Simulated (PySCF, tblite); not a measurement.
Isomers of C6H13NSi, one GFN2-xTB conformer each. Single-point energies are computed at PBE0/pcSseg-1 (PySCF, gas phase, no added dispersion term), electronic only.

```tsv
SMILES	GFN2-xTB relative energy (kcal/mol)
C=CC[C@H](C)[SiH2]N=C	34.0
CC1=C[SiH2][C@@H](C)NC1	21.4
C#CC[C@H](CC)N[SiH3]	25.8
C=N[C@@]1([SiH3])C[C@@H]1CC	33.5
CC1=C[C@@H](C)[SiH2]NC1	0.0
```

Conformers: `[CH2:1]=[CH:2][CH2:3][C@H:4]([CH3:5])[SiH2:6][N:7]=[CH2:8]` with C1–C2–C3–C4 -120°, C2–C3–C4–C5 -177°, C3–C4–Si6–N7 -85°, C4–Si6–N7–C8 118°; `[CH3:1][C:2]1=[CH:3][SiH2:4][C@@H:5]([CH3:6])[NH:7][CH2:8]1` with C2–C3–Si4–C5 3°, C3–Si4–C5–C6 -156°, Si4–C5–N7–C8 63°, C5–N7–C8–C2 -61°; `[CH:1]#[C:2][CH2:3][C@H:4]([CH2:5][CH3:6])[NH:7][SiH3:8]` with C2–C3–C4–C5 -65°, C3–C4–C5–C6 172°, C3–C4–N7–Si8 -87°; `[CH2:1]=[N:2][C@@:3]1([SiH3:4])[CH2:5][C@@H:6]1[CH2:7][CH3:8]` with C1–N2–C3–Si4 -120°, C5–C6–C7–C8 87°; `[CH3:1][C:2]1=[CH:3][C@@H:4]([CH3:5])[SiH2:6][NH:7][CH2:8]1` with C2–C3–C4–C5 -154°, C3–C4–Si6–N7 43°, C4–Si6–N7–C8 -43°, Si6–N7–C8–C2 22°.

Task: What does PBE0/pcSseg-1 give for the same structures?

Result: 
```json
{"SMILES": "CC1=C[C@@H](C)[SiH2]NC1", "PBE0/pcSseg-1 E (Eh)": "-580.18930", "PBE0/pcSseg-1 (kcal/mol)": "0.0", "GFN2-xTB (kcal/mol)": "0.0", "point group": "C1"}
{"SMILES": "CC1=C[SiH2][C@@H](C)NC1", "PBE0/pcSseg-1 E (Eh)": "-580.16526", "PBE0/pcSseg-1 (kcal/mol)": "15.1", "GFN2-xTB (kcal/mol)": "21.4", "point group": "C1"}
{"SMILES": "C=CC[C@H](C)[SiH2]N=C", "PBE0/pcSseg-1 E (Eh)": "-580.14165", "PBE0/pcSseg-1 (kcal/mol)": "29.9", "GFN2-xTB (kcal/mol)": "34.0", "point group": "C1"}
{"SMILES": "C#CC[C@H](CC)N[SiH3]", "PBE0/pcSseg-1 E (Eh)": "-580.12192", "PBE0/pcSseg-1 (kcal/mol)": "42.3", "GFN2-xTB (kcal/mol)": "25.8", "point group": "C1"}
{"SMILES": "C=N[C@@]1([SiH3])C[C@@H]1CC", "PBE0/pcSseg-1 E (Eh)": "-580.11929", "PBE0/pcSseg-1 (kcal/mol)": "43.9", "GFN2-xTB (kcal/mol)": "33.5", "point group": "C1"}
```

Both levels put the same isomer lowest; measured from each level's own lowest isomer, the values differ by up to 16.5 kcal/mol (C#CC[C@H](CC)N[SiH3]: 25.8 against 42.3). As drawn, the lowest has an N–H bond and a C=C bond outside aromatic rings, which the highest lacks; the highest has a three-membered ring and a C=N bond, which the lowest lacks. Neighbours under 2.5 kcal/mol apart (C#CC[C@H](CC)N[SiH3] and C=N[C@@]1([SiH3])C[C@@H]1CC) can change places with a better method, another conformer or zero-point energy.

Task: Which frontier levels, dipoles and rotational constants go with these structures?

Result: 
```json
{"SMILES": "CC1=C[C@@H](C)[SiH2]NC1", "HOMO (eV, PBE0/pcSseg-1)": "-6.53", "LUMO (eV)": "0.60", "dipole (D)": "1.09", "A, B, C (MHz)": "2344, 1498, 971.6"}
{"SMILES": "CC1=C[SiH2][C@@H](C)NC1", "HOMO (eV, PBE0/pcSseg-1)": "-5.98", "LUMO (eV)": "0.02", "dipole (D)": "1.05", "A, B, C (MHz)": "3038, 1244, 930.8"}
{"SMILES": "C=CC[C@H](C)[SiH2]N=C", "HOMO (eV, PBE0/pcSseg-1)": "-6.81", "LUMO (eV)": "-0.72", "dipole (D)": "1.00", "A, B, C (MHz)": "1864, 1494, 930.0"}
{"SMILES": "C#CC[C@H](CC)N[SiH3]", "HOMO (eV, PBE0/pcSseg-1)": "-6.82", "LUMO (eV)": "0.56", "dipole (D)": "0.82", "A, B, C (MHz)": "2074, 1022, 745.6"}
{"SMILES": "C=N[C@@]1([SiH3])C[C@@H]1CC", "HOMO (eV, PBE0/pcSseg-1)": "-6.81", "LUMO (eV)": "-0.35", "dipole (D)": "1.50", "A, B, C (MHz)": "2381, 1168, 894.2"}
```

Task: What happens when harmonic zero-point energies from GFN2-xTB frequencies are added?

Result: 
| SMILES | ZPE (kcal/mol) | electronic (kcal/mol) | with ZPE (kcal/mol) |
| --- | --- | --- | --- |
| CC1=C[C@@H](C)[SiH2]NC1 | 109.6 | 0.0 | 0.0 |
| CC1=C[SiH2][C@@H](C)NC1 | 109.8 | 15.1 | 15.2 |
| C=CC[C@H](C)[SiH2]N=C | 107.3 | 29.9 | 27.5 |
| C#CC[C@H](CC)N[SiH3] | 106.4 | 42.3 | 39.1 |
| C=N[C@@]1([SiH3])C[C@@H]1CC | 106.5 | 43.9 | 40.8 |

The zero-point energies span 3.4 kcal/mol. The order is unchanged.

Task: As an exercise, what shares would exp(−E/RT) give at 2000 K from these electronic energies alone (no entropy, no degeneracies)?

Result: RT = 3.974 kcal/mol: CC1=C[C@@H](C)[SiH2]NC1 97.7 %, CC1=C[SiH2][C@@H](C)NC1 2.2 %, C=CC[C@H](C)[SiH2]N=C 0.1 %, C#CC[C@H](CC)N[SiH3] under 0.1 %, C=N[C@@]1([SiH3])C[C@@H]1CC under 0.1 %.

Wall times with 21 atoms in the input: PBE0/pcSseg-1 NMR shielding in PySCF (5 runs), 40 to 75 s each. They ran on one thread of various Arm Neoverse processors. Each time covers all that its run computed. The hosts were shared with other jobs, which can slow a run.
